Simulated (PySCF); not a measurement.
B3LYP has the VWN-RPA correlation part, as in Gaussian. 

Calculation: B3LYP-D3(BJ)/def2-TZVP (PySCF 2.14.0).

```python
import json, numpy as np
from pyscf import gto, dft
from fastk import lowrank_exchange
atoms = """
O      1.214193    -0.435565     0.406985
C      0.491442     0.455399     0.124742
O     -0.712938     0.450918    -0.424232
H     -0.992699    -0.470751    -0.600372
"""
def scf(charge, spin, dm0=None):
    mol = gto.M(atom=atoms, basis='def2-tzvp', ecp={}, charge=charge, spin=spin, verbose=4, max_memory=5040)
    mf = dft.KS(mol, xc='b3lyp').density_fit(auxbasis="def2-universal-jkfit")
    mf.disp = 'd3bj'
    mf.grids.level = 3
    mf.conv_tol = 1e-8
    mf.max_cycle = 60
    mf.kernel(dm0)
    if not mf.converged:
        mf = mf.newton().run(mf.mo_coeff, mf.mo_occ).undo_soscf()
    return mf
mf = scf(0, 1)
lowrank_exchange(mf)  # same exchange matrices as the stock routine, built faster for response steps
mo, _, stable, _ = mf.stability(return_status=True)
if not stable:
    mf.kernel(mf.make_rdm1(mo, mf.mo_occ))
e, occ = np.ravel(mf.mo_energy), np.ravel(mf.mo_occ)
ev = 27.211386245988
occupied, empty = np.sort(e[occ > 0]) * ev, np.sort(e[occ == 0]) * ev
print("highest occupied levels (eV):", np.round(occupied[-6:], 3))
print("lowest empty levels (eV):", np.round(empty[:6], 3))
res = dict(converged=bool(mf.converged), energy=mf.e_tot, dispersion=float(mf.get_dispersion()) if mf.do_disp() else 0.0, nlc=bool(mf.do_nlc()), nao=mf.mol.nao, cycles=mf.cycles,
           occupied=occupied[-8:].tolist(), empty=empty[:8].tolist(), dipole=mf.dip_moment().tolist(), s2=float(mf.spin_square()[0]),
           mulliken=mf.mulliken_pop(verbose=3)[1].tolist(), meta_lowdin=mf.mulliken_meta(verbose=3)[1].tolist())
res["spin_pop"] = mf.mulliken_spin_pop(verbose=3)[1].tolist()
json.dump(res, open("result.json", "w"))
```

Output (fastk is a local helper that only speeds up exchange builds; the second block of atomic charges is the meta-Löwdin one):

```
nuclear repulsion = 63.2999319974457
number of shells = 37
number of NR pGTOs = 146
number of NR cGTOs = 99
basis = def2-tzvp
ecp = {}

******** <class 'pyscf.df.df_jk.DFUKS'> ********
method = DFUKS
initial guess = minao
damping factor = 0
level_shift factor = 0
DIIS = <class 'pyscf.scf.diis.CDIIS'>
diis_start_cycle = 1
diis_space = 8
diis_damp = 0
SCF conv_tol = 1e-08
SCF conv_tol_grad = None
SCF max_cycles = 60
direct_scf = False
number electrons alpha = 12  beta = 11
XC library pyscf.dft.libxc version 7.1.2
    S. Lehtola, C. Steigemann, M. J. T. Oliveira, and M. A. L. Marques,  SoftwareX 7, 1–5 (2018)
XC functionals = b3lyp
    P. J. Stephens, F. J. Devlin, C. F. Chabalowski, and M. J. Frisch,  J. Phys. Chem. 98, 11623 (1994)
radial grids:
    Treutler-Ahlrichs [JCP 102, 346 (1995); DOI:10.1063/1.469408] (M4) radial grids

becke partition: Becke, JCP 88, 2547 (1988); DOI:10.1063/1.454033
grids dens level: 3
symmetrized grids: False
small_rho_cutoff = 0
tot grids = 52096
******** <class 'pyscf.df.df.DF'> ********
auxbasis = def2-universal-jkfit
Calc dispersion correction with DFTD3.
Parameters: xc=b3lyp, version=d3bj, atm=False
init E= -189.604724405479
  alpha nocc = 12  HOMO = -0.19942893652841  LUMO = -0.0475268410333172
  beta  nocc = 11  HOMO = -0.42854713710952  LUMO = -0.19942893652841

WARN: HOMO -0.19942893652841 >= LUMO -0.19942893652841

cycle= 1 E= -189.038208554659  delta_E= 0.567  |g|= 0.637  |ddm|= 1.35
  alpha nocc = 12  HOMO = -0.175265424401715  LUMO = 0.0318046720587779
  beta  nocc = 11  HOMO = -0.267371372833667  LUMO = -0.0999302983953392
  HOMO = -0.175265424402  LUMO = -0.0999302983953  gap/eV = 2.04997
cycle= 2 E= -188.500565048632  delta_E= 0.538  |g|= 1.35  |ddm|= 0.923
  alpha nocc = 12  HOMO = -0.243086098242898  LUMO = 0.0104703452828664
  beta  nocc = 11  HOMO = -0.354168824456212  LUMO = -0.113942282111481
  HOMO = -0.243086098243  LUMO = -0.113942282111  gap/eV = 3.51418
cycle= 3 E= -189.160272159083  delta_E= -0.66  |g|= 0.247  |ddm|=  0.7
  alpha nocc = 12  HOMO = -0.250343365793199  LUMO = 0.00452506846832132
  beta  nocc = 11  HOMO = -0.370885543775736  LUMO = -0.11833453429411
  HOMO = -0.250343365793  LUMO = -0.118334534294  gap/eV = 3.59214
cycle= 4 E= -189.181129745102  delta_E= -0.0209  |g|= 0.0719  |ddm|= 0.147
  alpha nocc = 12  HOMO = -0.257980420579333  LUMO = 0.00197153592218058
  beta  nocc = 11  HOMO = -0.372109816595853  LUMO = -0.119379419107979
  HOMO = -0.257980420579  LUMO = -0.119379419108  gap/eV = 3.77153
cycle= 5 E= -189.182800033532  delta_E= -0.00167  |g|= 0.0154  |ddm|= 0.0514
  alpha nocc = 12  HOMO = -0.254104292855317  LUMO = 0.00660572674069471
  beta  nocc = 11  HOMO = -0.369987706767163  LUMO = -0.114171319921486
  HOMO = -0.254104292855  LUMO = -0.114171319921  gap/eV = 3.80777
cycle= 6 E= -189.182906902245  delta_E= -0.000107  |g|= 0.00359  |ddm|= 0.0131
  alpha nocc = 12  HOMO = -0.255079465662799  LUMO = 0.00591831725316183
  beta  nocc = 11  HOMO = -0.370676520640554  LUMO = -0.114527367090833
  HOMO = -0.255079465663  LUMO = -0.114527367091  gap/eV = 3.82462
cycle= 7 E= -189.182913193021  delta_E= -6.29e-06  |g|= 0.00081  |ddm|= 0.00462
  alpha nocc = 12  HOMO = -0.255027947804347  LUMO = 0.00617190024838976
  beta  nocc = 11  HOMO = -0.370500640721848  LUMO = -0.114258108274459
  HOMO = -0.255027947804  LUMO = -0.114258108274  gap/eV = 3.83054
cycle= 8 E= -189.182913620116  delta_E= -4.27e-07  |g|= 0.000284  |ddm|= 0.0011
  alpha nocc = 12  HOMO = -0.255064786467823  LUMO = 0.00615784560287125
  beta  nocc = 11  HOMO = -0.370533907545956  LUMO = -0.114267922137095
  HOMO = -0.255064786468  LUMO = -0.114267922137  gap/eV = 3.83128
cycle= 9 E= -189.182913672233  delta_E= -5.21e-08  |g|= 6.61e-05  |ddm|= 0.000318
  alpha nocc = 12  HOMO = -0.255061333659992  LUMO = 0.00617121034586532
  beta  nocc = 11  HOMO = -0.370533813263055  LUMO = -0.114260224816736
  HOMO = -0.25506133366  LUMO = -0.114260224817  gap/eV = 3.83139
cycle= 10 E= -189.182913678082  delta_E= -5.85e-09  |g|= 1.73e-05  |ddm|= 0.000106
  alpha nocc = 12  HOMO = -0.255062734144353  LUMO = 0.00617044095830011
  beta  nocc = 11  HOMO = -0.370536956178147  LUMO = -0.114261471062928
  HOMO = -0.255062734144  LUMO = -0.114261471063  gap/eV = 3.83140
Extra cycle  E= -189.182913678473  delta_E= -3.9e-10  |g|= 1.74e-05  |ddm|= 2.52e-05
converged SCF energy = -189.182913678473  <S^2> = 0.75321437  2S+1 = 2.0032118
uhf_internal: lowest eigs of H = [0.30435967 0.34400783 0.35229725]
<class 'pyscf.df.df_jk.DFUKS'> wavefunction is stable in the internal stability analysis
highest occupied levels (eV): [-13.015 -10.978 -10.172 -10.123 -10.083  -6.941]
lowest empty levels (eV): [-3.109 -0.467  0.168  0.373  0.712  3.339]
Calc dispersion correction with DFTD3.
Parameters: xc=b3lyp, version=d3bj, atm=False
Dipole moment(X, Y, Z, Debye): -1.67910, -0.77661, -0.80604
 ** Mulliken atomic charges   ( Nelec_alpha | Nelec_beta ) **
charge of  0O =     -0.19193  (     4.20162      3.99030 )
charge of  1C =      0.20237  (     3.25009      2.54754 )
charge of  2O =     -0.32019  (     4.16060      4.15959 )
charge of  3H =      0.30975  (     0.38768      0.30257 )
 ** Mulliken pop alpha/beta on meta-lowdin orthogonal AOs **
 ** Mulliken atomic charges   ( Nelec_alpha | Nelec_beta ) **
charge of  0O =     -0.33283  (     4.28165      4.05118 )
charge of  1C =      0.40215  (     3.12588      2.47197 )
charge of  2O =     -0.41323  (     4.22963      4.18360 )
charge of  3H =      0.34391  (     0.36284      0.29325 )
 ** Mulliken Spin Density (per atom)  **
spin density of  0 O =      0.21132
spin density of  1 C =      0.70256
spin density of  2 O =      0.00101
spin density of  3 H =      0.08511
```

Cost: around 60 core-seconds (rough).
